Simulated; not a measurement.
H₆S₂SiSn (`S[SiH2][SnH2][SH]`). Total charge 0; spin multiplicity 1. Sn: def2 effective core potential.

Z-matrix (Å, degrees):
```
Si
Sn 1 2.567
S 1 2.133 2 105.7
H 1 1.485 2 112.8 3 117.4
H 1 1.488 2 109.5 3 -122.0
S 2 2.427 1 103.1 3 35.9
H 2 1.708 1 116.3 3 153.7
H 2 1.704 1 114.2 3 -75.9
H 3 1.352 1 93.3 2 -31.7
H 6 1.344 2 93.8 1 73.7
```

(1) List the harmonic frequencies (cm⁻¹, unscaled) at PBE0-D4/def2-TZVP. (An estimate is asked.)

(2) Is this a minimum?

(3) Give the ideal-gas thermochemistry at 298.15 K and 1 bar (rigid rotor, harmonic oscillator; point group C1, symmetry number 1).

(4) And at 400, 500, 600, 800 and 1000 K?

(5) Rotational constants (cm⁻¹)?

Answers

(1) Computed: 38, 83, 125, 153, 295, 315, 331, 343, 435, 510, 526, 578, 626, 695, 718, 742, 853, 940, 1928, 1954, 2202, 2231, 2608, 2712.

(2) Yes, all 24 modes are real.

(3) Zero-point energy 131.2 kJ/mol; H(298) − E = 156.9 kJ/mol; entropy 400.5 J/(mol·K), of which translation 176.0, rotation 123.4, vibration 101.1; G(298) − E = 37.4 kJ/mol. Modes under 100 cm⁻¹ are hindered rotations or soft bends, so the harmonic entropy is rough.

(4) 
```tsv
T (K)	H − E (kJ/mol)	S (J/mol/K)	G − E (kJ/mol)
400	171.3	442.0	-5.5
500	186.9	476.9	-51.5
600	203.7	507.4	-100.7
800	239.7	559.2	-207.6
1000	278.4	602.2	-323.8
```

(5) 0.07559, 0.03626, 0.02609.

Wall-clock times of runs on this molecule (10 atoms): PBE0-D4/def2-TZVP relaxation, 18 s; PBE0-D4/def2-TZVP vibrational analysis, 66 s. They ran on 4 threads of AMD EPYC 9R45. The hosts were shared, and the program was a development build.
